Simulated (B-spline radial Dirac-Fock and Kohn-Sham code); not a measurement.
# Photoelectron lines of Ra⁷⁺ at 7190 eV

System: radium as Ra⁷⁺, configuration [Xe] 4f14 5d10 6s2 6p1.

Model: the independent-particle Dirac-Slater model, thresholds from Dirac-Fock. Program: a radial atomic solver. The asymmetry parameter β is from the dipole term alone. Kinetic energies are from the vacuum level. Open shells are spread statistically over j, without multiplet splitting.

The last column is dσ/dΩ = σ/(4π) · [1 + β P₂(cos θ)] at θ = 0° from the polarisation vector of linearly polarised light.

```
subshell  electrons  binding (eV)  kinetic (eV)  σ (kb)     β  dσ/dΩ (kb/sr)
      3s          2        4922.0        2268.0    8.51  1.84           1.92
   3p1/2          2        4582.5        2607.5    12.6  1.53           2.53
   3p3/2          4        3884.1        3305.9    25.9  1.61           5.36
   3d3/2          4        3343.0        3847.0    23.9  1.28           4.35
   3d5/2          6        3200.3        3989.7    31.4  1.24           5.60
      4s          2        1307.3        5882.7    2.68  1.86          0.612
   4p1/2          2        1156.1        6033.9    3.44  1.68          0.732
   4p3/2          4         976.8        6213.2    6.47  1.75           1.42
   4d3/2          4         733.3        6456.7    4.74  1.39          0.904
   4d5/2          6         700.0        6490.0    6.20  1.28           1.12
   4f5/2          6         378.9        6811.1    1.03  0.90          0.155
   4f7/2          8         371.0        6819.0    1.25  0.86          0.185
      5s          2         347.6        6842.4   0.681  1.87          0.156
   5p1/2          2         289.0        6901.0   0.790  1.70          0.170
   5p3/2          4         249.8        6940.2    1.44  1.77          0.318
   5d3/2          4         161.3        7028.7   0.834  1.41          0.160
   5d5/2          6         155.7        7034.3    1.08  1.27          0.196
      6s          2         111.8        7078.2   0.158  1.87         0.0361
   6p1/2       0.33         96.31        7093.7  0.0281  1.70        0.00604
   6p3/2       0.67         88.21        7101.8  0.0522  1.78         0.0115
```

Branching ratios of the spin-orbit partners (statistical value in brackets): 3p 2.05 (2.00), 3d 1.31 (1.50), 4p 1.88 (2.00), 4d 1.31 (1.50), 4f 1.22 (1.33), 5p 1.83 (2.00), 5d 1.30 (1.50), 6p 1.85 (2.00).

Run: 7.7 s of CPU time on 1 thread of Neoverse-V1 (shared host), peak memory 0.42 GiB.

Values without a named source are computed, but for edge energies of neutral atoms, which are taken from tables.
